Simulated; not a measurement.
The gradient vanishes at this geometry of Al(Me)F (point group Cs).

```xyz
6

Al    -0.9328    -0.8125     0.0000
C      0.7705     0.1502     0.0000
H      1.6965     0.7162     0.0000
H      0.9363    -0.9350     0.0000
H     -0.1076     0.8159     0.0000
F     -2.3628     0.0651     0.0000
```
Charge 0, spin multiplicity 2.

### Question
A frequency calculation with PBE/def2-TZVP, unrestricted follows. What does it show?

### Answer
Saddle of order 2, 1324i, 291i cm⁻¹. Vibrational wavenumbers (cm⁻¹): 1324i, 291i, 212, 320, 598, 674, 788, 1365, 1550, 2922, 3142, 3191. The lowest imaginary mode moves mainly H4, H5. Stepping along it and relaxing lowers the energy by 231.1 kJ/mol: the bonds are kept (that point against this one: sorted bond angles differing by up to 65°), and the point group is then Cs (minimum). At the final point <S²> = 0.75. The drop is so large because the four-coordinate carbon is planar at the saddle and becomes tetrahedral on the way down.
